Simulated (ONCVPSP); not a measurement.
## Pseudopotential generation for Lr (Z = 103): ONCV, PBEsol, fully relativistic.

lawrencium, optimised norm-conserving Vanderbilt (ONCV), made with ONCVPSP 4.0.1 (PBEsol, fully relativistic). Core [Rn], reference 5f14 7s2 7p1. Waves: 7s: rc 2.65 bohr, ncon 5, nbas 8, qcut 2.8 1/bohr, 2 projectors, debl 1.9 Ha; 7p: rc 3.50 bohr, ncon 3, nbas 8, qcut 2.1 1/bohr, 2 projectors, debl 2.3 Ha; d scattering state at 0.06 Ha: rc 3.35 bohr, ncon 3, nbas 8, qcut 3.2 1/bohr, 2 projectors, debl 3.2 Ha; 5f: rc 1.35 bohr, ncon 4, nbas 9, qcut 13.5 1/bohr, 2 projectors, debl 1.1 Ha. Local part: polynomial inside 0.90 bohr (lpopt 1, dvloc0 0 Ha). Core correction: Teter function, fcfact 1.5, rcfact 1.2.

Open shells are filled in proportion to 2j + 1.

In the d channel the program set the typed energies aside and used -0.097, 3.103 Ha (j = l + 1/2; the other j can differ).

All-electron outer shells of the reference configuration (PBEsol, scalar-relativistic, ld1.x):

| shell | level (eV) | outermost node (bohr) | outermost maximum (bohr) |
| --- | --- | --- | --- |
| 6p | -32.43 | 0.72 | 1.32 |
| 5f | -14.34 | 0.35 | 0.76 |
| 7s | -6.61 | 1.40 | 2.83 |
| 7p | -1.90 | 1.84 | 4.27 |

Calculated quality:

- Cutoffs needed: 70 Ha and 78 Ha (the cutoffs (Ha) at which the residual kinetic energy of the hardest occupied pseudo-wave falls to 1 and 0.1 mHa per electron)
- Ghost test: ghosts flagged at negative energy: s at -141.3 eV, s at -70.5 eV, p3/2 at -251.0 eV, p1/2 at -226.4 eV, d5/2 at -1.21 eV; GHOST(+) flagged for d3/2 at 13.6 eV, p3/2 at 30.8 eV, p1/2 at 49.7 eV; a true bound ghost makes a file unfit for plane-wave use
- Configuration tests: 3 of 4 tests not solved or not reliable
- rms error of d²Exc/dni dnj: 6.93 mHa without and 6.72 mHa with the model core

Generation and tests took about 13 s on one core of a shared server CPU.
